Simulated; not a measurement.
Consider the isomerisation: `NCN[SiH2]N` → `NC(N)(N)[SiH3]`.

Calculated with an electronic-structure code (gas phase, PBE0-D4/def2-TZVP geometries, no zero-point term in ΔE). CCSD(T)/CBS adds triple-zeta CCSD(T) − MP2 to the extrapolated MP2 energy (def2 sets, frozen cores). Functionals use def2-TZVPP. B3LYP here is the variant with VWN-RPA as its local correlation; programs differ in this. Each species was taken in one conformer, which may not be the lowest.

Q: Is it downhill or uphill in electronic energy at CCSD(T)/CBS, and by how much? (An estimate is asked.)

A: The calculation gave: Uphill: ΔE = +183.3 kJ/mol.

Q: What do these levels give: PBE0-D4, B3LYP-D4, ωB97X-V, r2SCAN, PBE0, B3LYP, MP2/def2-TZVPP, CCSD(T)/def2-TZVPP, HF/def2-QZVPP, MP2/def2-QZVPP, MP2/CBS(def2), CCSD/CBS(def2)? (Estimate.)

A: The calculation gave: PBE0-D4 174.4, B3LYP-D4 182.8, ωB97X-V 179.1, r2SCAN 178.7, PBE0 177.6, B3LYP 189.3, MP2/def2-TZVPP 187.3, CCSD(T)/def2-TZVPP 180.2, HF/def2-QZVPP 210.0, MP2/def2-QZVPP 189.7, MP2/CBS(def2) 190.4, CCSD/CBS(def2) 188.9 kJ/mol.

Largest T1 diagnostic among the species: 0.011.

From PBE to PBE0 (25 % exact exchange), in def2-TZVPP and without D4, ΔE moves by +9.4 kJ/mol. The D4 term adds −6.5 kJ/mol with B3LYP and −3.2 kJ/mol with PBE0; it sums over pairs of atoms, weighted by their polarisabilities, and B3LYP, whose exchange is more repulsive, gets the larger term.

Wall times of runs on species here (14 atoms): PBE0-D4/def2-TZVPP single point (2 runs), 3 to 5.5 s each; wB97X-V/def2-TZVPP single point (2 runs), 7.5 to 10 s each; MP2/def2-QZVPP single point (2 runs), 28 to 39 s each; CCSD(T)/def2-TZVPP single point (2 runs), 3.3 to 4.5 min each. They ran on 4 threads of Arm Neoverse V2 or Intel Xeon Platinum 8259CL. The hosts were shared with other jobs. The program was a development build.
